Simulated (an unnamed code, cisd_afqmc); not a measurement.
System: CBrF3, charge 0, singlet. CBrF3 (SMILES FC(Br)(F)F).
B3LYP-D3(BJ)/def2-TZVP minimum from the unnamed code:
```
C
F 1 1.3292
F 1 1.3292 2 108.76
F 1 1.3292 2 108.76 3 118.30
Br 1 1.9489 2 110.17 3 -120.85
```

Atomisation energy term by term, kcal/mol (programs: unnamed code, cisd_afqmc). Open shells are spin-unrestricted; no spin-orbit coupling. Correlated methods leave the cores frozen (noble-gas shells, and filled d and f shells in the p block). No relativity. AFQMC/CISD: phaseless, guided by CISD from CCSD amplitudes; bars are statistical, one sigma. Outlying blocks are dropped, and bars are widened where a walk drifts. Over all cases where full CI ran beside it in this data, AFQMC minus full CI had a median of +0.1 mEh and passed +0.4 mEh in a tenth of the cases. CBS(X,Y): correlation extrapolated as X^-3, Hartree-Fock from the larger set (Q,5: extrapolated as (X+1)exp(-9√X)). A bracket is a step between two methods taken in the basis named. Spin-orbit terms, left out, reach several kcal/mol for Br and I, and more for heavier atoms.

```
term                                                basis  kcal/mol
-----------------------  --------------------------------  --------
Hartree-Fock                         CBS(cc-pVQZ,cc-pV5Z)    262.40
CCSD correlation                     CBS(cc-pVQZ,cc-pV5Z)    142.22
(T)                                  CBS(cc-pVQZ,cc-pV5Z)     14.48
CCSDT(Q) - CCSD(T)                                cc-pVDZ      0.74
minus zero-point energy  B3LYP-D3(BJ)/def2-TZVP, harmonic     -8.89
sum: D0                                                       411.0
```

The step beyond CCSD(T) by other levels: AFQMC/CISD in cc-pVTZ 0.40 ± 0.27 kcal/mol.
